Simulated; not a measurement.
`BCCO` and `B[CH]([GaH2])CO` differ in one atom or group.

PBE0-D4/def2-TZVP geometries, multiplicity 1. Each molecule was computed in one conformer, which needn't be the lowest. `B[CH]([GaH2])CO` holds a close contact that its SMILES doesn't draw: O···Ga 2.13 Å.

Scalar relativity is left out up to krypton.

```tsv
property	`BCCO`
LUMO energy (PBE/def2-TZVPP) / eV	-2.47
HOMO–LUMO gap (ωB97M-V/def2-TZVPP) / eV	10.74
LUMO energy (B3LYP/def2-TZVPP) / eV	-1.69
size of the dipole moment (B3LYP/def2-TZVPP) / D	1.45
LUMO energy (PBE0/def2-TZVPP) / eV	-1.44
HOMO–LUMO gap (PBE0/def2-TZVPP) / eV	6.39
```

(1) What does the change do to each property? (Best estimate.)

## Answers

(1) Computed: 
```json
{"property": "LUMO energy (PBE/def2-TZVPP) / eV", "`B[CH]([GaH2])CO`": "-1.87", "shift": "0.60"}
{"property": "HOMO–LUMO gap (ωB97M-V/def2-TZVPP) / eV", "`B[CH]([GaH2])CO`": "10.36", "shift": "-0.38"}
{"property": "LUMO energy (B3LYP/def2-TZVPP) / eV", "`B[CH]([GaH2])CO`": "-1.22", "shift": "0.47"}
{"property": "size of the dipole moment (B3LYP/def2-TZVPP) / D", "`B[CH]([GaH2])CO`": "3.43", "shift": "1.98"}
{"property": "LUMO energy (PBE0/def2-TZVPP) / eV", "`B[CH]([GaH2])CO`": "-0.98", "shift": "0.46"}
{"property": "HOMO–LUMO gap (PBE0/def2-TZVPP) / eV", "`B[CH]([GaH2])CO`": "6.53", "shift": "0.14"}
```

With PBE0 the HOMO rises by 0.32 eV and the LUMO rises by 0.46 eV, so the gap widens by about 0.14 eV. PBE moves the HOMO by -0.26 eV and ωB97M-V by 0.62 eV. Dipoles are sizes alone; their direction can turn.

B3LYP here is the variant with VWN-RPA as its local correlation; programs differ in this.

Positive LUMOs are unbound, so they and the gaps depend on the basis.

Wall times of runs on species here (11 to 13 atoms): PBE0-D4/def2-TZVPP single point (2 runs), 1.6 to 2.4 s each on 2 threads, plus one NVIDIA H100 GPU for one of the runs; B97M-V/def2-TZVPP single point, 4 s on 2 threads; PBE0-D4/def2-TZVP relaxation (2 runs), 23 to 39 s each on 2 threads, plus one NVIDIA H100 GPU for one of the runs; PBE0-D4/def2-TZVP vibrational analysis, 74 s on 2 threads. They ran on AMD EPYC 7R13 or Intel Xeon 6975P-C. The hosts and some GPUs were shared, so the times are rough. The program was a development build.
